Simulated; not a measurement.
Values are calculated unless marked as measured or tabulated.
All-electron atom: Cf in [Rn] 5f10 7s2. Level of theory: scalar-relativistic Kohn-Sham, PBE, spin-polarised, spherical densities, finite nucleus; open shells are filled with parallel spins first (spin-orbit coupling, left out, can overturn this in heavy ions); Fermi nuclear charge, rms radius 5.84 fm (estimated from 0.836 A^(1/3) + 0.57 fm); hard spherical wall at 2 bohr (a radial shooting solver on a logarithmic mesh with Libxc functionals).

Radial electron density D(r) = 4 pi r^2 rho(r):

```
   r/bohr * D(r) (the largest magnitude, 193, reaches the edge; | marks zero)
 0.001898 |                 *
 0.002472 |                      *
 0.003218 |                            *
 0.004191 |                                  *
 0.005414 |                                      *
 0.007049 |                                        *
 0.009179 |                                        *
  0.01195 |                                     *
  0.01556 |                                   *
  0.02027 |                                      *
  0.02618 |                                              *
  0.03409 |                                                      *
  0.04439 |                                                      *
  0.05779 |                                              *
  0.07526 |                                            *
  0.09799 |                                                    *
   0.1266 |                                                   *
   0.1648 |                                     *
   0.2146 |                                    *
   0.2795 |                                       *
   0.3639 |                          *
   0.4701 |               *
   0.6121 |             *
    0.797 |           *
    1.038 |        *
    1.351 |     *
     1.76 | *
```

D(r) has 4 maxima, at r = 0.00752, 0.0384, 0.109, 0.264 bohr, and minima at 0.0156, 0.0678, 0.189 bohr, inside which lie 1.82, 10.71, 30.12 electrons.

Run time: the run behind this needed 0.3 s (wall time) on one thread (processor not recorded).
